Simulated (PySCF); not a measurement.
Ligand exchange on a metal centre used in film growth or etching (Zr OCH3-H). All species are isolated molecules in the gas phase. One relaxed conformer stands for each flexible species; it need not be the lowest. In the def2 sets, heavy atoms carry core potentials. All members: neutral, multiplicity 1. Level: B3LYP-D3(BJ)/def2-TZVP // BP86-D3(BJ)/def2-SVP (PySCF), beside PBE-D3(BJ)/def2-TZVP // BP86-D3(BJ)/def2-SVP (PySCF) at the same geometries. B3LYP has the VWN-RPA correlation part, as in Gaussian.  Orbital energies are measured against the vacuum level.

| species | HOMO, PBE (eV) | HOMO, B3LYP-D3(BJ) (eV) |
|---|---|---|
| [Zr(H)4] | -7.20 | withheld |
| [Zr(OCH3)(H)3] | -6.54 | -7.71 |
| [Zr(OCH3)2(H)2] | -6.10 | -7.27 |
| [Zr(OCH3)3(H)] | -6.06 | -7.23 |
| [Zr(OCH3)4] | -6.01 | -7.29 |

Task: Fit y = a + b·x, y being the HOMO at the first level, to the 4 complete rows by least squares, with x = the PBE value in eV. Give a, b and the rms residual, and predict the withheld value.

Result: Means of the 4 rows: x̄ = -6.1775, ȳ = -7.375 eV. Σ(x − x̄)² = 0.17928 and Σ(x − x̄)(y − ȳ) = 0.16085, so b = 0.897 and a = ȳ − b·x̄ = -1.834 eV. The rms residual is 0.042 eV. At x = -7.2 the line gives -8.29 eV, outside the range of the fitted rows. The run for [Zr(H)4] gave -8.34 eV, so the line is off by 0.05 eV, within twice the rms residual.

Codes: PySCF.
